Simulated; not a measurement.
The lithium ion Li2+, 1 electrons, occupied as 1s1.

All-electron calculation, scalar-relativistic Kohn-Sham, revPBE, spin-polarised, spherical densities, finite nucleus; open shells are filled with parallel spins first; Fermi nuclear charge, rms radius 2.444 fm. Program: a radial shooting solver on a logarithmic mesh with Libxc functionals.

Energy parts (eV):
total: -122.492
kinetic: 122.355
electron-nucleus: -244.803
Hartree: 25.393
exchange-correlation: -25.437

Orbitals (lengths in bohr, moments of r in powers of bohr; <r^-3> diverges for s and p1/2):
\begin{tabular}{lrrrrrr}
orbital & occ. & eigenvalue (eV) & <r> & <r^-3> & <r^2> & <1/r> \\ \hline
1s up & 1 & -103.8570 & 0.5038 & - & 0.3409 & 2.999 \\
\end{tabular}

The highest occupied level is 1s up at -103.86 eV. The electron density at the nucleus is 8.768 e/bohr^3 (large components only). For comparison, the ionisation energy in NIST's Atomic Spectra Database is 122.45 eV (theoretical). In exact Kohn-Sham theory the highest level is minus the ionisation energy, but local and semilocal functionals leave it too shallow, through self-interaction and a potential that decays too fast; potentials with the right tail come closer. Summed over all electrons, <r^2> = 0.3409 bohr^2, which gives a Langevin (diamagnetic) susceptibility term of -0.27 x 10^-6 cm^3/mol. Spin moment in Bohr magnetons: 1.

Timing: the calculation behind this needed 0.04 s on one thread (processor not recorded).
